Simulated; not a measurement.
Born–Oppenheimer molecular dynamics of BH7O2Si (11 atoms, charge 0, multiplicity 1). It starts at the highest image of a converged band, a first-order saddle point between two minima.

Computed with an electronic-structure code, RKS PBE0-D4/6-31G*.

| Property | Result |
| --- | --- |
| ensemble | NVE (velocity Verlet) |
| time step | 0.5 fs |
| steps asked | 200 |
| starting velocities drawn for | 100 K |
| seed | 5027 |

First frame:

```xyz
11
Properties=species:S:1:pos:R:3
B 0.128 0.203 0.391
O -0.764 -0.643 1.332
H -1.579 -0.894 0.877
H 1.294 -0.073 0.524
H -0.320 0.290 -0.722
O -0.251 1.483 1.249
Si 0.942 2.390 2.025
H 1.774 1.527 2.904
H 1.785 3.038 0.990
H 0.246 3.418 2.842
H -0.820 0.552 1.730
```

Question: What does the run give?

Answer: The run went to its last step.

```json
{"steps done": "200", "time covered": "100 fs", "mean temperature over the second half": "312 K", "spread of the potential energy over the second half": "3.1 meV per atom", "mean potential energy of the second half above the start": "-22.4 meV per atom"}
```

The conserved energy stayed within 0.037 meV per atom of its start (net change 0.0092 meV per atom), so the integration is sound. The kinetic energy rose, since the run started high on the potential surface and went downhill. It ends in pieces (BH3O + H4OSi), so much of that is their flight and rotation, not heat. A run of 0.1 ps of so small a system gives no equilibrium averages. The orbitals stay closed-shell, which can raise the energy where a bond breaks towards radicals; this wasn't checked here.

Question: What happens to the structure?

Answer: Between its relaxed ends the band would form B1–O6, O2–H11 and break O6–H11. These pairs go: B1–O6 1.59 → 3.00 Å, O2–H11 1.26 → 3.49 Å, O6–H11 1.19 → 0.96 Å. In the last frame they stand as before the step (other bonds may differ from the relaxed reactants and products). It ends as BH3O + H4OSi. Pairs count as bonded within 1.25 times the sum of covalent radii (0.12 Å more for H–H). The details hang on the random start.

Question: How do temperature and energy run in time?

Answer: 
```
time (fs)  T (K)  potential energy less start (eV)  conserved less start (meV/atom)
        0    100                             0.000                             0.00
        8     42                             0.067                             0.01
       16     98                             0.003                             0.02
       24    282                            -0.211                             0.01
       32    262                            -0.188                             0.04
       40    347                            -0.287                             0.02
       48    295                            -0.227                             0.02
       56    381                            -0.327                            -0.01
       64    285                            -0.215                             0.01
       72    345                            -0.285                             0.00
       80    277                            -0.206                             0.03
       88    308                            -0.241                             0.02
       96    285                            -0.215                             0.02
```

The run took 11 min on 1 thread of Arm Neoverse V1, on a shared host, peak memory 0.15 GiB.
